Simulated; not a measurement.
Consider the ligand exchange at the Si–C bond: `F[SiH](F)/C=C\[SiH3]` + `C=C=N` → `C=C=N[SiH](F)F` + `C=C[SiH3]`.

Computed with an electronic-structure code on PBE0-D4/def2-TZVP structures; ΔE is electronic, products minus reactants. CCSD(T)/CBS adds triple-zeta CCSD(T) − MP2 to the extrapolated MP2 energy (def2 sets, frozen cores). This one scheme is used for every species. Functionals use def2-TZVPP. B3LYP here is the variant with VWN-RPA as its local correlation; programs differ in this. One conformer a species, not always the lowest.

```
             level  ΔE (kJ/mol)  difference from CCSD(T)/CBS
            PBE-D4        -66.9                         10.2
         r2SCAN-D4        -77.3                         -0.2
           PBE0-D4        -72.6                          4.5
          B3LYP-D4        -77.0                          0.1
           ωB97X-V        -75.7                          1.4
           ωB97M-V        -75.9                          1.2
            B2PLYP        -82.8                         -5.7
               PBE        -70.2                          6.9
            r2SCAN        -78.1                         -1.0
              PBE0        -75.6                          1.5
             B3LYP        -82.5                         -5.4
     HF/def2-TZVPP        -98.0                        -20.9
    MP2/def2-TZVPP        -82.5                         -5.4
SCS-MP2/def2-TZVPP        -82.7                         -5.6
   CCSD/def2-TZVPP        -79.1                         -2.0
CCSD(T)/def2-TZVPP        -76.7                          0.4
     HF/def2-QZVPP        -99.3                        -22.2
    MP2/def2-QZVPP        -83.2                         -6.1
SCS-MP2/def2-QZVPP        -83.4                         -6.3
      HF/CBS(def2)        -99.5                        -22.4
     MP2/CBS(def2)        -82.9                         -5.8
    CCSD/CBS(def2)        -79.5                         -2.4
       CCSD(T)/CBS        -77.1                            0
```

Largest T1 diagnostic among the species: 0.015.

The D4 term adds +5.5 kJ/mol with B3LYP and +3.0 kJ/mol with PBE0; it sums over pairs of atoms, weighted by their polarisabilities, and B3LYP, whose exchange is more repulsive, gets the larger term. In def2-TZVPP, CCSD(T) changes the Hartree–Fock value by +21.3 kJ/mol (the triples alone add +2.4 kJ/mol) and MP2 changes it by +15.4 kJ/mol.

CCSD(T)/CBS has its own doubt, a few kJ/mol and more with outer-core shells, so smaller differences from it don't rank the levels.

Wall times of runs on species here (6 to 12 atoms): PBE0-D4/def2-TZVPP single point (4 runs), 0.6 to 2.7 s each on 2 to 4 threads, plus one NVIDIA H100 GPU for one of the runs; B97M-V/def2-TZVPP single point (3 runs), 1.8 to 4.8 s each on 2 to 4 threads; CCSD(T)/def2-TZVPP single point (4 runs), 3.4 s to 2.9 min each on 2 to 4 threads, plus one NVIDIA H100 GPU for one of the runs; PBE0-D4/def2-TZVP vibrational analysis (3 runs), 15 to 80 s each on 2 to 4 threads. They ran on various AMD EPYC and Arm Neoverse processors (where recorded). Some hosts and some GPUs were shared with other jobs. The program was a development build.
